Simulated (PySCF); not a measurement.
Give a PBE0-D3(BJ)/def2-SVP geometry of `[CH3][Cu]<-[S]1CCCC1` (Cu(THT)Me). (Singlet state.)

```xyz
18
C5H11CuS angstrom
Cu    -0.2855    1.3314   -1.3877
S     -0.2806    1.3184    0.8735
C      1.2930    0.3991    1.1748
C      0.8923   -0.9962    1.6407
C     -0.4139   -1.3520    0.9413
C     -1.3354   -0.1616    1.1408
H      1.8811    0.9528    1.9193
H      1.8529    0.3764    0.2299
H      1.6918   -1.7214    1.4251
H      0.7367   -0.9945    2.7321
H     -0.2385   -1.4986   -0.1378
H     -0.8624   -2.2749    1.3410
H     -2.1695   -0.1218    0.4275
H     -1.7386   -0.1166    2.1640
C     -0.2716    1.2326   -3.2966
H     -1.2957    1.2379   -3.7103
H      0.2236    0.3148   -3.6606
H      0.2639    2.0911   -3.7393
```

Any rigid rotation of these coordinates is as good. Atoms count from 1 in this order. S2 (sulfur bonded to 2 C and Cu) is pyramidal (angles 99.7°, 98.6° and 93.7°, sum 291.9°, 0.98 Å off the plane of its three neighbours).

Bonds between heavy atoms (Å): Cu1–S2 2.261, Cu1–C15 1.912, S2–C3 1.847, S2–C6 1.837, C3–C4 1.525, C4–C5 1.524, C5–C6 1.519.

Method: PBE0-D3(BJ)/def2-SVP geometry optimisation, gas phase (PySCF).

Point group: C1 (no symmetry element, even within 0.4 Å). No frequency check. Torsions: Cu1–S2–C3–C4 -106°, Cu1–S2–C6–C5 80°, S2–C3–C4–C5 32°, C3–C4–C5–C6 -49°, C4–C5–C6–S2 42°.

Run time: a run of the PBE0-D3(BJ)/def2-SVP geometry optimisation behind this (18 atoms in its input) took 1.9 min on one thread of Intel Xeon 6975P-C, with a peak memory of 0.87 GiB. The host was shared, so the time is rough.
